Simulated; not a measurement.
Computed with an electronic-structure code on PBE0-D4/def2-TZVP structures; ΔE is electronic, products minus reactants. CCSD(T)/CBS is the MP2 limit (def2-TZVPP, def2-QZVPP) plus CCSD(T) − MP2 in def2-TZVPP, frozen cores. This one scheme is used for every species. DFT in def2-TZVPP. B3LYP here is the variant with VWN-RPA as its local correlation; programs differ in this. Each species was taken in one conformer, which may not be the lowest.

`COB(N)[SiH3]` + `BCC#C` → `BCB(N)[SiH3]` + `C#COC`  (formal exchange of groups at a B–O bond)

```json
{"level": "B3LYP-D4", "ΔE (kJ/mol)": "152.6", "difference from CCSD(T)/CBS": "-5.9"}
{"level": "ωB97M-V", "ΔE (kJ/mol)": "154.0", "difference from CCSD(T)/CBS": "-4.5"}
{"level": "B3LYP", "ΔE (kJ/mol)": "154.8", "difference from CCSD(T)/CBS": "-3.7"}
{"level": "CCSD/def2-TZVPP", "ΔE (kJ/mol)": "159.4", "difference from CCSD(T)/CBS": "0.9"}
{"level": "CCSD(T)/def2-TZVPP", "ΔE (kJ/mol)": "155.7", "difference from CCSD(T)/CBS": "-2.8"}
{"level": "HF/def2-QZVPP", "ΔE (kJ/mol)": "172.5", "difference from CCSD(T)/CBS": "14.0"}
{"level": "MP2/def2-QZVPP", "ΔE (kJ/mol)": "159.7", "difference from CCSD(T)/CBS": "1.2"}
{"level": "SCS-MP2/def2-QZVPP", "ΔE (kJ/mol)": "161.9", "difference from CCSD(T)/CBS": "3.4"}
{"level": "HF/CBS(def2)", "ΔE (kJ/mol)": "172.6", "difference from CCSD(T)/CBS": "14.1"}
{"level": "MP2/CBS(def2)", "ΔE (kJ/mol)": "160.7", "difference from CCSD(T)/CBS": "2.2"}
{"level": "CCSD(T)/CBS", "ΔE (kJ/mol)": "158.5", "difference from CCSD(T)/CBS": "0"}
```

Largest T1 diagnostic among the species: 0.013.

From PBE to PBE0 (25 % exact exchange), in def2-TZVPP and without D4, ΔE moves by +6.9 kJ/mol. In def2-TZVPP, CCSD(T) changes the Hartree–Fock value by −16.2 kJ/mol (the triples alone add −3.7 kJ/mol) and MP2 changes it by −14.0 kJ/mol.

CCSD(T)/CBS has its own doubt, a few kJ/mol and more with outer-core shells, so smaller differences from it don't rank the levels.

Wall-clock times of runs on species here (8 to 14 atoms): PBE0-D4/def2-TZVPP single point (4 runs), 1.3 to 3.8 s each; wB97M-V/def2-TZVPP single point (4 runs), 4.3 to 14 s each; PBE0-D4/def2-TZVP relaxation (4 runs), 20 to 70 s each; PBE0-D4/def2-TZVP vibrational analysis (2 runs), 53 s to 2.3 min each. They ran on 2 to 4 threads of Intel Xeon 6975P-C or Intel Xeon Platinum 8581C (where recorded). Some hosts were shared, so the times are rough. The program was a development build.
